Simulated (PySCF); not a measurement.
Isomers of C2H5NSi. Isolated molecules, 0 K electronic values unless said otherwise. One relaxed conformer stands for each flexible species; it need not be the lowest. Strings in code marks are SMILES.

Computed with B3LYP-D3(BJ)/def2-TZVP (PySCF). B3LYP has the VWN-RPA correlation part, as in Gaussian. Excitations are Tamm–Dancoff values on a coarser integration grid. The basis has no diffuse functions, so Rydberg states are missing or too high.

| species | dipole moment (D) | S1 excitation (TDA) (eV) | S1 oscillator strength |
|---|---|---|---|
| `N#CC[SiH3]` | 4.03 | (withheld) | (withheld) |
| `C=NC=[SiH2]` (C–N–C–Si torsion 180°) | – | 3.83 | 0.000 |
| `N1C=[SiH]C1` | 3.61 | 4.08 | 0.247 |
| `CN=C=[SiH2]` | 5.83 | 3.30 | 0.002 |

Q: What belongs in the gaps?

A: 
- `N#CC[SiH3]`, S1 excitation (TDA) (eV): 7.44
- `N#CC[SiH3]`, S1 oscillator strength: 0.002
